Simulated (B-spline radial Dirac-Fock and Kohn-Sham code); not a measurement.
Core and valence levels of Mn²⁺

System: manganese as Mn²⁺, configuration [Ar] 3d5, inside a Watson sphere of charge -2 and radius 1.8 Å (a model of the Madelung potential; inside it an electron's potential energy is raised by 16.0 eV); nuclear rms radius 3.7057 fm (A = 55).

Input file task.json (cfg lists n, l and occupation; rrms is the nuclear radius in fm):

```json
{"items": [{
  "Z": 25,
  "q": 2,
  "cfg": [[1, 0, 2], [2, 0, 2], [2, 1, 6], [3, 0, 2], [3, 1, 6], [3, 2, 5]],
  "A": 55,
  "rrms": 3.7057,
  "watson": [-2, 1.8],
  "do": ["binding"]
}]}
```

Command: `python xray_run.py task.json out`

Model: ΔSCF Dirac-Fock with Breit, self-energy and vacuum polarisation, finite nucleus, configuration average. Program: an atomic code on a B-spline grid. No correlation. Energies are counted from the vacuum level.

All terms are in eV, carry their sign (relaxation lowers the binding energy) and add up to the binding energy; ⟨r⟩ is the mean radius of the orbital in the initial state.

```csv
subshell,−ε (Koopmans),relaxation,Gaunt,retardation,self-energy,vacuum polarisation,binding energy,⟨r⟩ (bohr)
K,6604.5,-39.87,-7.27,0.43,-3.43,0.29,6554.6,0.061
L1,806.7,-17.32,-0.44,0.01,-0.34,0.03,788.6,0.278
L2,687.3,-18.85,-0.84,0.08,0.05,0.00,667.8,0.244
L3,676.7,-18.66,-0.57,0.09,0.02,0.00,657.6,0.247
M1,108.1,-3.93,-0.05,0.00,-0.05,0.00,104.1,0.852
M2,71.29,-3.60,-0.08,0.01,0.01,0.00,67.62,0.901
M3,69.93,-3.52,-0.05,0.01,0.00,0.00,66.38,0.909
"M4,5",16.74,-2.45,0.01,0.00,0.00,0.00,14.30,1.131
```

For the deepest level, K (1s), the Breit terms make up -0.104 % of the binding energy, QED -0.048 % and orbital relaxation -0.608 %.

Spin-orbit splittings: 2p 10.17 eV, 3p 1.24 eV.

Values without a named source are computed, but for edge energies of neutral atoms, which are taken from tables.
